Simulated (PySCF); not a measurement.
Computed vibrations of [Yb(Cp)]+

[Yb(Cp)]+ (singlet in the valence; each metal's 4f electrons, 14 of them, lie in its core potential, out of spins and levels). PySCF 2.14.0, RKS PBE0, Yb lcecp-0-SVP with ECP60, C def2-SVP, H def2-SVP; non-relativistic Hamiltonian with scalar-relativistic core potentials where named; density fitting; no spin-orbit coupling. Central differences of gradients.

```xyz
11

Yb    0.0000    0.0000   -0.6374
C     1.2088    0.0000    1.6996
C     0.3735    1.1496    1.6996
C    -0.9779    0.7105    1.6996
C    -0.9779   -0.7105    1.6996
C     0.3735   -1.1496    1.6996
H     2.2989    0.0000    1.7664
H     0.7104    2.1863    1.7664
H    -1.8598    1.3512    1.7664
H    -1.8598   -1.3512    1.7664
H     0.7104   -2.1863    1.7664
```

Run from Python with OMP_NUM_THREADS=2. Where DIIS fails, smearing, a level shift and second-order steps follow.
It took 2.9 min on 2 threads of Arm Neoverse V1 (shared host).

(1) What are the harmonic wavenumbers and infrared intensities?

(2) Is this a minimum?

An lcecp potential fixes the number of 4f electrons, so in runs with it no electron can move into or out of that shell.

## Answers

(1) Modes are labelled in C5v; negative numbers are unstable modes, those under 60 cm⁻¹ near the noise; a finer grid moves soft modes by up to 10 cm⁻¹.
```csv
cm⁻¹,km/mol,symmetry
238,0.0,e1
238,0.0,e1
266,14.4,a1
620,0.0,e2
620,0.0,e2
804,171.9,a1
806,7.8,e1
806,7.8,e1
849,0.0,e2
849,0.0,e2
907,0.0,e2
907,0.0,e2
1028,28.2,e1
1028,28.2,e1
1071,0.0,e2
1071,0.0,e2
1153,5.2,a1
1270,0.0,a2
1425,0.0,e2
1425,0.0,e2
1471,1.5,e1
1471,1.5,e1
3232,0.0,e2
3232,0.0,e2
3246,5.7,e1
3246,5.7,e1
3256,0.3,a1
```

(2) Yes. Ideal gas at 298.15 K and 1 bar: S = 312.4 J/(mol K), Cp = 89.3 J/(mol K), H − H(0 K) = 16.3 kJ/mol (rigid rotor, harmonic modes, spin degeneracy alone, that of the 4f electrons in the core included).
